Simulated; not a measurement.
Reactions of `C=CC[SiH2]F`.

Computed with an electronic-structure code on PBE0-D4/def2-TZVP structures; ΔE is electronic, products minus reactants. CCSD(T)/CBS is the MP2 limit (def2-TZVPP, def2-QZVPP) plus CCSD(T) − MP2 in def2-TZVPP, frozen cores. This one scheme is used for every species. def2 core potentials past Kr. For Te outer-core shells are correlated without core-valence functions, which leaves a few kJ/mol of doubt a bond. Each species was taken in one conformer, which may not be the lowest.

| reaction | HF/CBS(def2) (eV) |
| --- | --- |
| `C=CC[SiH2]F` + `C#C[SiH2]F` → `C=CC[SiH](F)F` + `C#C[SiH3]` | -0.24 |
| `C=CC[SiH2]F` + `C[NH][AlH][OH]` → `C=CC[SiH3]` + `C[NH][Al]([OH])[F]` | -0.47 |
| `C=CC[SiH2]F` + `[SiH3]SCS` → `F[SiH2]S[SiH3]` + `C=CCCS` | -0.86 |
| `C=CC[SiH2]F` + H–F → `FC[SiH2]F` + `C=C` | 0.64 |
| `C=CC[SiH2]F` + `C1=CC1` → `C=CC1=CC1` + `C[SiH2]F` | -0.45 |
| `C=CC[SiH2]F` + `C=COC(=O)[SiH3]` → `O=C([SiH3])O[SiH2]F` + `C=CCC=C` | -1.47 |
| `C=CC[SiH2]F` + `[SiH3][NH][AlH][TeH]` → `F[SiH2][AlH][NH][SiH3]` + `C=CC[TeH]` | 1.82 |
| `C=CC[SiH2]F` + `C=C(S)S` → `C=C(S)S[SiH2]F` + `C=CC` | -0.62 |
| `C=CC[SiH2]F` + `BN[SiH](C)C` → `C[SiH](C)[SiH2]F` + `BNCC=C` | 1.38 |
| `C=CC[SiH2]F` + `BCSCF` → `BCS[SiH2]F` + `C=CCCF` | -0.77 |

(1) Give the CCSD(T)/CBS values in the same order. (An estimate is asked.)

Largest T1 diagnostic: 0.016, for `C=COC(=O)[SiH3]`.

Answers

(1) Computed: -0.25, -0.51, -0.83, 0.96, -0.43, -1.34, 1.72, -0.65, 1.34, -0.69 eV.

Wall times of runs on species here (2 to 15 atoms): PBE0-D4/def2-TZVPP single point (31 runs), 0.15 to 7.5 s each on 2 to 4 threads; PBE0-D4/def2-TZVP vibrational analysis (23 runs), 1.2 s to 8.5 min each on 2 to 4 threads, plus one NVIDIA H100 GPU for one of the runs. They ran on various AMD EPYC, Arm Neoverse and Intel Xeon processors (where recorded). Some hosts and some GPUs were shared, and the program was a development build.
